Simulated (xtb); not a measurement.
C$_{2}$H$_{6}$N, charge -1, singlet, geometry from GFN2-xTB; GFN2-xTB in xtb.

Starting point, a job that works:

xtb was given this input:
```
$ xtb mol.xyz --gfn 2 --chrg -1 --uhf 0 --json

# file mol.xyz
9

C      1.34206891    -0.30342750    -0.00661096
C      0.14876589     0.55092354    -0.00453656
N     -1.30721820    -0.07433856     0.00884616
H      1.32777328    -0.97632740     0.89192972
H      1.31633528    -0.98796197    -0.89606266
H      0.10851373     1.19267402    -0.89918986
H      0.11990906     1.20426517     0.88213160
H     -1.32833243    -0.69336521     0.82186557
H     -1.33868028    -0.70389088    -0.79571234
```

It converges to -10.32411 Eh.

Edit:
```diff
 # file mol.xyz
-9
+10
+H     0.10851373    1.19267402   -0.89918986
```

### Question
Predict the outcome of the edited job.

### Answer
The line of atom 6 was pasted twice. The program stops before any SCF cycle: `-1- Found *very* short distance of  0.000E+00 for H6-H7`.

Edit:
```diff
-C      1.34206891    -0.30342750    -0.00661096
-C      0.14876589     0.55092354    -0.00453656
-N     -1.30721820    -0.07433856     0.00884616
-H      1.32777328    -0.97632740     0.89192972
-H      1.31633528    -0.98796197    -0.89606266
-H      0.10851373     1.19267402    -0.89918986
-H      0.11990906     1.20426517     0.88213160
-H     -1.32833243    -0.69336521     0.82186557
-H     -1.33868028    -0.70389088    -0.79571234
+C     2.53614268   -0.57339487   -0.01249290
+C     0.28112679    1.04109461   -0.00857286
+N    -2.47028438   -0.14047952    0.01671682
+H     2.50912785   -1.84499139    1.68550289
+H     2.48751317   -1.86697754   -1.69331302
+H     0.20506123    2.25382725   -1.69922257
+H     0.22659528    2.27573135    1.66698713
+H    -2.51018450   -1.31027035    1.55310084
+H    -2.52973910   -1.33016098   -1.50367840
```

### Question
Predict the outcome of the edited job.

### Answer
Coordinates in bohr were typed where the program reads ångström. The run ends without an error, but with the wrong result: -9.37657 Eh against -10.32411 Eh for the correct input (594.6 kcal/mol). Signs: gap 0.31 eV in place of 6.45 eV; gradient norm 0.161 Eh/bohr in place of 0.000 Eh/bohr.

Edit:
```diff
-$ xtb mol.xyz --gfn 2 --chrg -1 --uhf 0 --json
+$ xtb mol.xyz --gfn 2 --chrg -1 --uhf 0 --alpb acetoen --json
```

### Question
Predict the outcome of the edited job.

### Answer
The solvent name is misspelt. The program stops before any SCF cycle: `-1- solv_model_loadInternalParam: solvent: 'acetoen' is not parametrized`.

Edit:
```diff
-H      0.10851373     1.19267402    -0.89918986
+H     0.10851373    1.19267402
```

### Question
What happens when this is run?

### Answer
The z coordinate of atom 6 was lost. The program stops before any SCF cycle: `-1- Error: Could not parse coordinates from xyz file`.
